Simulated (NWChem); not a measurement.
```tsv
	SMILES	formula	geometry optimised at
A	COC=C(F)F	C3H4F2O	PBE-D3(BJ)/def2-SVP
B	FB1CC=C1F	C3H3BF2	PBE0/def2-SVP
C	[I][SnH]([I])[I]	SnHI3	PBE-D3(BJ)/def2-SVP
D	[Cl][GeH]([Cl])[Br]	GeHBrCl2	PBE-D3(BJ)/def2-SVP
```

**Question.** Rank by dipole moment, lowest first, as NWChem gives it at B3LYP/def2-SVP; def2 core potentials past Kr. Flexible species stand in one conformer each, which need not be the lowest.

**Answer.** C (1.13 D), D (1.38 D), B (1.69 D), A (2.49 D)
